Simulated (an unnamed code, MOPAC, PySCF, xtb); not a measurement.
Pair of molecules: HF (SMILES F) (first 2 atoms) with C3H6O (SMILES CC(C)=O); geometry from B3LYP-D3(BJ)/def2-TZVP, rigid monomers moved along the line of their centres of mass till H2···O6 is 1.87 Å.
(charge 0, multiplicity 1):
```
atom    x (Å)    y (Å)   z (Å)
----  -------  -------  ------
F      0.5477  -0.2664  0.3699
H     -0.0277  -0.2993  1.1296
C      1.2749   0.0405  3.7949
C     -0.2094  -0.2024  3.8222
C     -0.8735  -0.2736  5.1695
O     -0.8636  -0.3352  2.8023
H      1.4661   1.0702  4.1112
H      1.7814  -0.6090  4.5115
H      1.6768  -0.1060  2.7955
H     -1.9549  -0.2909  5.0597
H     -0.5460  -1.1834  5.6805
H     -0.5673   0.5676  5.7946
```

| level | interaction energy (kcal/mol) | cost |
|---|---|---|
| GFN-FF | -10.64 | - |
| PM7 | -4.88 | - |
| HF/3-21G (no counterpoise) | -14.98 | - |
| PBE/def2-TZVPPD | -10.61 | ×1 |
| PBE-D3(BJ)/def2-TZVPPD | -11.30 | ×1 |
| r2SCAN/def2-TZVPPD | -11.19 | ×1 |
| B3LYP/3-21G (no counterpoise) | -16.94 | - |
| B3LYP/6-31G* (no counterpoise) | -12.93 | - |
| B3LYP/def2-TZVPPD | -10.20 | ×2 |
| PBE0-D4/def2-TZVPPD | -11.22 | ×1 |
| wB97M-V/def2-TZVPPD | -10.90 | ×3 |
| MP2/6-31G* (no counterpoise) | -12.19 | - |
| CCSD/aug-cc-pVDZ | -9.48 | - |
| CCSD(T)/aug-cc-pVDZ | -9.67 | ×20 |

The rows run from -16.94 (B3LYP/3-21G (no counterpoise)) to -4.88 kcal/mol (PM7). The dispersion term adds -0.69 in PBE-D3(BJ). The 4 functionals in def2-TZVPPD without D3 or D4 span 0.99, from r2SCAN to B3LYP.

Interaction energies are E(AB) − E(A) − E(B) at the monomers' geometry in the complex; basis-set methods are counterpoise corrected. Rows marked so take none.

Cores are frozen in the correlated methods. Rows in 3-21G, 6-31G* carry no dispersion term and start afresh at each structure (6-31G* with six Cartesian d functions). MP2/6-31G* freezes PySCF's default core. The state that PM7 reach isn't checked; PM7 holds dispersion and hydrogen-bond terms.

The values were computed with the unnamed code; MOPAC for PM7 (differences of heats of formation); PySCF for 3-21G rows, 6-31G* rows, the dispersion terms; xtb for the GFN methods. Values without a source in brackets are computed.

Costs are rough ratios of core time to PBE/def2-TZVPPD (about 14 s over the structures, on one shared machine); a dash marks a level with no comparable run of its own.
